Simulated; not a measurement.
Saddle point of CH$_{5}$AlF$_{2}$O, singlet (AlHOF₂ ([OH][Al]([F])[F]) + CH₄ → CH₃AlF₂ ([CH3][Al]([F])[F]) + H₂O (still joined by a long Al–O bond); bonds formed: Al1–C6, O2–H5; bonds broken: H5–C6; bonds weakened to dative contacts: Al1–O2), PBE0-D4/def2-TZVP structure:

Al1  (-0.695, 0.185, -0.759)
O2  (1.066, 0.504, -1.110)
F3  (-1.210, -1.186, -1.522)
F4  (-1.674, 1.505, -0.796)
H5  (0.903, 0.116, 0.030)
C6  (0.018, -0.188, 1.161)
H7  (1.580, -0.066, -1.689)
H8  (-0.424, 0.628, 1.738)
H9  (-0.555, -1.107, 1.323)
H10  (0.991, -0.390, 1.625)
(Å)

Energies are electronic, without zero-point energy. Barriers and step energies count from the start structure reached by relaxing down the imaginary mode; all methods use the PBE0-D4 structures, on which another method's saddle can fall below an end. Program: an electronic-structure code. Basis: def2-TZVPP, with def2-QZVPP for the basis limit. Cores are frozen in the correlated methods. B3LYP uses VWN-RPA correlation. Extrapolation: Hartree–Fock as exp(−7.88 √X), correlation as X^−2.97.

```csv
method,barrier (eV),step energy (eV)
SPW92,0.873,0.340
PBE-D4,?,0.426
BLYP-D4,?,0.512
r2SCAN-D4,1.246,0.468
B97M-V,?,0.454
PBE0-D4,1.246,0.393
B3LYP-D4,1.402,0.477
r2SCAN0-D4,1.319,0.432
BHLYP-D4,1.546,0.452
CAM-B3LYP-D4,1.401,0.452
wB97X-V,1.395,0.435
wB97M-V,1.386,0.424
B2PLYP,1.440,0.485
PBE-QIDH,1.354,0.415
RPA on PBE,1.442,0.457
HF,1.924,0.478
MP2,1.407,0.485
CCSD,1.527,0.453
CCSD(T),1.451,0.453
```

Q: Fill in the withheld barriers. (Judge from chemistry; the value comes from the calculation.)

A: By the calculation: BLYP-D4 1.337; B97M-V 1.406; PBE-D4 1.142 eV. Each is the energy of the saddle less that of the start structure, by the same method.

For comparison, the barrier by CCSD(T) at an estimated basis limit (MP2 extrapolated from triple and quadruple zeta, plus CCSD(T) − MP2 in triple zeta) is 1.441 eV.

The T1 diagnostic stays at or below 0.012.

Labels in which every atom is bracketed show which atoms are joined, not bond orders.

For scale, one of the runs: CCSD(T)/def2-TZVPP, 236 basis functions, launched by `dft run in.yaml --threads 4 --pin off --events-out ev --progress --plain --max-ram 9574MiB`. The run took 3.9 min on 4 CPU threads of an AMD EPYC (shared host), with 4.6 GiB of host memory at its peak.
